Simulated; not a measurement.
Reactions of `CO[SiH2]C`.

Isolated molecules relaxed with PBE0-D4/def2-TZVP; ΔE leaves out vibrations. CBS: MP2 limit from def2 TZ/QZ plus the TZ coupled-cluster correction, frozen cores. This one scheme is used for every species. DFT in def2-TZVPP. B3LYP here is the variant with VWN-RPA as its local correlation; programs differ in this. Elements past krypton have def2 core potentials. For Sb outer-core shells are correlated without core-valence functions, which leaves a few kJ/mol of doubt a bond. One conformer a species, not always the lowest.

| reaction | ωB97X-V (kcal/mol) | B3LYP-D4 (kcal/mol) | CCSD(T)/CBS(def2) (kcal/mol) |
| --- | --- | --- | --- |
| `CO[SiH2]C` + `CPC` → `CP(C)C` + `CO[SiH3]` | 5.2 | 5.4 | 5.0 |
| `CO[SiH2]C` → `C[SiH3]` + `C=O` | 47.7 | 45.6 | 47.5 |
| `CO[SiH2]C` → CH₄ + `CO[SiH]` | 44.1 | 39.3 | 42.1 |
| `CO[SiH2]C` + CH₃OH → `CO[SiH2]OC` + CH₄ | -27.6 | -28.6 | -27.8 |
| `CO[SiH2]C` → `CCO[SiH3]` | 7.8 | 8.1 | 8.0 |
| `CO[SiH2]C` + `[SH][SbH2]` → `C[SiH2][S][SbH2]` + CH₃OH | 7.0 | 7.2 | 5.7 |
| `CO[SiH2]C` + `BOC[SiH2]Cl` → `BOC[SiH2]C` + `CO[SiH2]Cl` | -2.7 | -2.8 | -2.8 |
| `CO[SiH2]C` + `OBN[SiH2]O` → `CO[SiH2]N[SiH2]O` + `CBO` | 6.0 | 6.2 | 6.0 |
| `CO[SiH2]C` + `CC1=CCCO1` → `CO[SiH](C)C` + `C1=COCC1` | -5.4 | -5.6 | -6.0 |
| `CO[SiH2]C` + `CO[SiH2]S` → `CO[SiH2]S[SiH2]OC` + CH₄ | -18.1 | -19.4 | -18.6 |

Largest T1 diagnostic: 0.015, for `CO[SiH]`.

Wall times of runs on species here: PBE0-D4/def2-TZVP vibrational analysis (20 runs), 1.7 s to 4.5 min each. They ran on 2 to 4 threads of various AMD EPYC, Arm Neoverse and Intel Xeon processors (where recorded), plus one NVIDIA H100 GPU for one of the runs. Some shared hosts and GPUs; development build.
